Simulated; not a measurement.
Fractional charge and spin in the 6p shell of protactinium: the spin-up occupation runs from 2 to 3 and the spin-down occupation from 2 to 3; the fullest corner is Pa+, [Hg] 5f(up 1, down 1) 7s2 6p(up 3, down 3). Calculated with a radial shooting solver on a logarithmic mesh with Libxc functionals: scalar-relativistic Kohn-Sham, PBE, spin-polarised, spherical densities, finite nucleus; Fermi nuclear charge, rms radius of each element as measured or else 0.836 A^(1/3) + 0.57 fm. Energy (eV) minus the two flat planes that join the four corners (they meet along the diagonal where the two added fractions sum to one electron); zero is where a piecewise linear energy would lie.

\begin{tabular}{lrrr}
down \ up & 2 & 2.5 & 3 \\ \hline
2 & 0.000 & -1.321 & 0.000 \\
2.5 & -1.321 & 0.191 & -1.224 \\
3 & 0.000 & -1.224 & 0.000 \\
\end{tabular}

Corners above the fullest one (they belong to Pa2+ and the next ion): (up 3, down 2) 34.370 eV, (up 2, down 3) 34.370 eV, (up 2, down 2) 79.699 eV. With half an added electron in each spin the energy lies 0.191 eV from the planes, and with half an added electron in spin up alone -1.321 eV. The planes are only a guide here: the flat-plane condition holds for ground states with one frontier orbital, while this shell lies below other occupied shells, so the corners above the fullest one are inner-hole states and not the ground states of those ions.

Timing: 6 timed runs behind this took 0.34 to 3.6 s of wall time each (median 0.34 s), on one thread (processor not recorded).
